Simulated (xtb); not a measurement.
C$_{3}$H$_{2}$N, doublet, from a rough starting geometry.

Here is a job for xtb.
```
$ xtb mol.xyz --gfn 2 --uhf 1 --opt vtight --json

# file mol.xyz
6

C     -0.03458378    -1.03068983     0.04208137
C      0.73186536     0.05665629     0.01145773
C      0.14312713     1.37062128     0.01228279
H     -1.07929253    -0.94301090     0.00050464
H      0.46298515    -1.96741306    -0.01086343
N     -0.30722759     2.45646225    -0.00259322
```

**Question.** Predict the dipole moment from GFN2-xTB in xtb.

**Answer.** 4.51 D

**Question.** Estimate the total energy at the end of the optimisation that GFN2-xTB returns for this input.

**Answer.** -10.2066 Eh
